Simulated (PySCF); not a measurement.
Compound: C6H9FOSi.
InChI=1S/C6H9FOSi/c1-9(2)6-5(7)3-4-8-6/h3-4,9H,1-2H3

Computed, not measured: PySCF 2.14.0, density-fitted response routines, TDDFT B3LYP/def2-SVPD, vertical, gas phase, core orbitals frozen in the response. Geometry: PBE0-D3(BJ)/def2-SVP, one conformer, isolated molecule. Torsions of this conformer, `[CH3:1][SiH:2]([CH3:3])[c:4]1[o:5][cH:6][cH:7][c:8]1[F:9]`: C1–Si2–C4–O5 60°.

Predict the UV-vis stick spectrum at this level.

```json
{"state": "S1", "λ (nm)": "217.9", "E (eV)": "5.69", "f": "0.309", "main configurations (H = HOMO, L = LUMO)": "H→L (94%)"}
{"state": "S2", "λ (nm)": "204.8", "E (eV)": "6.05", "f": "0.0037", "main configurations (H = HOMO, L = LUMO)": "H→L+1 (86%)"}
{"state": "S3", "λ (nm)": "198.1", "E (eV)": "6.26", "f": "0.0026", "main configurations (H = HOMO, L = LUMO)": "H→L+2 (86%)"}
{"state": "S4", "λ (nm)": "193.2", "E (eV)": "6.42", "f": "0.026", "main configurations (H = HOMO, L = LUMO)": "H-1→L (52%), H→L+3 (30%), H→L+4 (14%)"}
{"state": "S5", "λ (nm)": "183.4", "E (eV)": "6.76", "f": "0.030", "main configurations (H = HOMO, L = LUMO)": "H→L+3 (60%), H→L+4 (18%), H-1→L (10%)"}
{"state": "S6", "λ (nm)": "175.6", "E (eV)": "7.06", "f": "0.0047", "main configurations (H = HOMO, L = LUMO)": "H→L+6 (90%)"}
{"state": "S7", "λ (nm)": "174.1", "E (eV)": "7.12", "f": "0.0032", "main configurations (H = HOMO, L = LUMO)": "H→L+5 (91%)"}
{"state": "S8", "λ (nm)": "169.7", "E (eV)": "7.30", "f": "0.016", "main configurations (H = HOMO, L = LUMO)": "H-2→L (84%), H-4→L (12%)"}
{"state": "S9", "λ (nm)": "168.0", "E (eV)": "7.38", "f": "0.013", "main configurations (H = HOMO, L = LUMO)": "H-1→L+1 (76%)"}
{"state": "S10", "λ (nm)": "167.8", "E (eV)": "7.39", "f": "0.0027", "main configurations (H = HOMO, L = LUMO)": "H-4→L (72%), H-2→L (9%)"}
```

Triplets, Tamm–Dancoff:

```json
{"state": "T1", "E (eV)": "3.84", "λ (nm)": "322.6", "main configurations (H = HOMO, L = LUMO)": "H→L (93%)"}
{"state": "T2", "E (eV)": "5.18", "λ (nm)": "239.2", "main configurations (H = HOMO, L = LUMO)": "H-1→L (75%), H→L+4 (14%)"}
{"state": "T3", "E (eV)": "5.92", "λ (nm)": "209.3", "main configurations (H = HOMO, L = LUMO)": "H→L+1 (77%), H→L+4 (8%)"}
{"state": "T4", "E (eV)": "6.02", "λ (nm)": "205.8", "main configurations (H = HOMO, L = LUMO)": "H→L+4 (32%), H→L+2 (23%), H→L+3 (18%)"}
```

The lowest singlet comes at 218 nm (549 kJ/mol) in the ultraviolet; it is strong; its leading configuration is HOMO→LUMO (94%). The lowest level is also the most intense of those listed (f = 0.309). Löwdin shares by element: HOMO carbon 76% or more (atoms not listed hold the other 24%); LUMO carbon 49% or more, oxygen 16% (atoms not listed hold the other 35%). Weighted by f, the mean energy of these states is 5.98 eV. Of the 10 states listed, 5 reach f = 0.01 and none stays under 0.0005. The oscillator strengths of these states sum to 0.411; summed over the whole spectrum of an exact calculation they would give the number of electrons, 76 (Thomas–Reiche–Kuhn). All these states lie below the vertical ionisation energy of 8.59 eV (ΔSCF). Singlets were solved by full linear response, triplets in the Tamm–Dancoff approximation.

The TDDFT B3LYP/def2-SVPD run behind this (18 atoms in its input) needed 4.6 min on one thread of Arm Neoverse N1, with a peak memory of 1.1 GiB. The host was shared, so the time is rough.
